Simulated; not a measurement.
Input (wB97X-V/def2-TZVP):

Input:
```yaml
crystal:
  periodic: [false, false, false]
  atoms:
    - {symbol: Rb, position_ang: [-0.00000000, -0.00000000, -0.90239267]}
    - {symbol: Cl, position_ang: [0.00000000, 0.00000000, 1.96403109]}
basis:
  gaussian:
    orbitals: def2-TZVP
hamiltonian:
  xc: {name: wB97X-V}
relax: {f_tol: 0.003, max_steps: 100}
```

Output:

```
Functional definition: wB97X-V
integrals: 0.05 GiB planned
587 factors; their error is unknown
integrals: 0.08 GiB planned
251 factors; integrals over basis functions are off by at most 1.2e-5 eV
mean field: 0.29 GiB planned
mean field evaluation 1: about -13177.2076 eV, gradient 2.2e1 eV
mean field evaluation 2: about -13178.2200 eV, gradient 1.8e1 eV
mean field evaluation 4: about -13178.7317 eV, gradient 1.9e-1 eV
mean field evaluation 8: about -13178.7578 eV, gradient 1.9e-2 eV
mean field -13178.75784924 eV, -484.3104180768 hartree, gradient 8.2e-5 eV, S^2 0.000000; 0 other end points of the search recorded, 0 dependent functions left out
the calculation of the forces begins
reference -13178.75784555 eV, -484.3104179411 hartree; 13, 13 occupied and 57, 57 virtual orbitals, 587 factors
relax step   1: F+E_penalty+E_count = -13178.75784924 eV  Δ(F+E_penalty+E_count) = +0.000e0 eV  max|allowed force component| = 5.499e-2 eV/Å  Δτ_max = 0.0000 Å  (24 SCF iters, accepted)
these checks for a lower state are left out or cut short: starts, cluster_reference, orbital_swaps, neighbouring_geometries, increment
integrals: 0.05 GiB planned
587 factors; their error is unknown
integrals: 0.08 GiB planned
251 factors; integrals over basis functions are off by at most 1.2e-5 eV
mean field: 0.29 GiB planned
mean field evaluation 16: about -13178.7322 eV, gradient 8.8e-5 eV
mean field -13178.75814084 eV, -484.3104287927 hartree, gradient 1.4e-5 eV, S^2 0.000000; 0 other end points of the search recorded, 0 dependent functions left out
the calculation of the forces begins
reference -13178.75813715 eV, -484.3104286572 hartree; 13, 13 occupied and 57, 57 virtual orbitals, 587 factors
relax step   2: F+E_penalty+E_count = -13178.75814084 eV  Δ(F+E_penalty+E_count) = -2.916e-4 eV  max|allowed force component| = 1.733e-2 eV/Å  Δτ_max = 0.0040 Å  (27 SCF iters, accepted)
these checks for a lower state are left out or cut short: starts, cluster_reference, orbital_swaps, neighbouring_geometries, increment
integrals: 0.05 GiB planned
587 factors; their error is unknown
integrals: 0.08 GiB planned
251 factors; integrals over basis functions are off by at most 1.2e-5 eV
mean field: 0.29 GiB planned
mean field -13178.75817234 eV, -484.3104299503 hartree, gradient 3.0e-5 eV, S^2 0.000000; 0 other end points of the search recorded, 0 dependent functions left out
the calculation of the forces begins
reference -13178.75816865 eV, -484.3104298149 hartree; 13, 13 occupied and 57, 57 virtual orbitals, 587 factors
relax step   3: F+E_penalty+E_count = -13178.75817234 eV  Δ(F+E_penalty+E_count) = -3.150e-5 eV  max|allowed force component| = 3.628e-4 eV/Å  Δτ_max = 0.0019 Å  (21 SCF iters, accepted)
integrals: 0.05 GiB planned
587 factors; their error is unknown
integrals: 0.08 GiB planned
251 factors; integrals over basis functions are off by at most 1.2e-5 eV
mean field: 0.29 GiB planned
mean field evaluation 32: about -13178.7330 eV, gradient 1.9e-1 eV
mean field -13178.75817234 eV, -484.3104299503 hartree, gradient 3.0e-5 eV, S^2 0.000000; 1 other end points of the search recorded, 0 dependent functions left out
the calculation of the forces begins
reference -13178.75816865 eV, -484.3104298149 hartree; 13, 13 occupied and 57, 57 virtual orbitals, 587 factors
Total energy: -13178.75816865 eV, -484.3104298149 hartree
Atom 0 at    -0.000000     0.000000    -0.896519 Å, force    -0.000000     0.000000    -0.000363 eV/Å
Atom 1 at     0.000000    -0.000000     1.958157 Å, force     0.000000    -0.000000     0.000363 eV/Å
Dipole moment:     0.000000     0.000000    -2.313133 e Å
```
